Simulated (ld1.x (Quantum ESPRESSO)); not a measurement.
PBEsol RRKJ dataset for Pa, scalar-relativistic all-electron reference.

| Quantity | Value |
| --- | --- |
| Element | protactinium |
| Generator | ld1.x (Quantum ESPRESSO) 7.5 |
| Type | norm-conserving RRKJ (Kleinman–Bylander form) |
| Functional | PBEsol |
| Relativity | scalar-relativistic |
| Frozen core | [Xe] 4f14 5d10 6s2 |
| Valence charge | 11 |
| Reference configuration | 5f3 6p6 6d0 7s2 7p0 |
| Partial waves | 6p (bound): rc 3.20 bohr; 6d (bound, empty): rc 3.20 bohr; 5f (bound): rc 1.30 bohr; 7s (bound): rc 3.20 bohr |
| Local potential | the s channel |
| Core correction | a·sin(br)/r model core inside 1.25 bohr |
| rho0 | 0.01 |

All-electron outer shells of the reference configuration (PBEsol, scalar-relativistic, ld1.x):

```csv
shell,level (eV),outermost node (bohr),outermost maximum (bohr)
5d,-89.83,0.43,0.82
6s,-43.53,0.80,1.39
6p,-20.76,0.91,1.67
7s,-3.87,1.81,3.68
6d,-1.78,1.11,2.59
7p,-1.07,2.31,5.22
5f,-0.25,0.45,1.14
```

(1) Estimate the cutoffs (Ry, on a coarse ladder) from which the occupation-weighted sum of valence levels, in a spherical-Bessel basis at the reference potential, stays within 10 and 1 mRy of its value at 400 Ry.

(2) Does the potential have ghost states?

(3) Which valence shell sets the plane-wave cutoff?

(4) Tests: 5f2 6p6 6d1 7s2 7p0; 5f2 6p6 6d1 7s1 7p0; 5f2 6p6 6d1 7s0 7p0; 5f2 6p6 6d1 7s0 7p2; 5f2 6p6 6d1 7s1 7p1; 5f2 6p5 6d1 7s2 7p0; 5f3 6p6 6d1 7s0 7p0. Which has the largest error in its energy relative to the reference configuration, and how large is it?

## Answers

(1) 90 Ry and 100 Ry.

(2) No extra level below or beside the all-electron valence levels (p, d, f, s tested).

(3) 5f: its level needs 100 Ry to come within 1 mRy, against 10 Ry for 6p.

(4) 5f2 6p6 6d1 7s0 7p2, with -693 meV (all-electron minus pseudo) on +5.63 eV.

Time and hardware: the run behind this needed 2.6 s on one thread (processor not recorded).
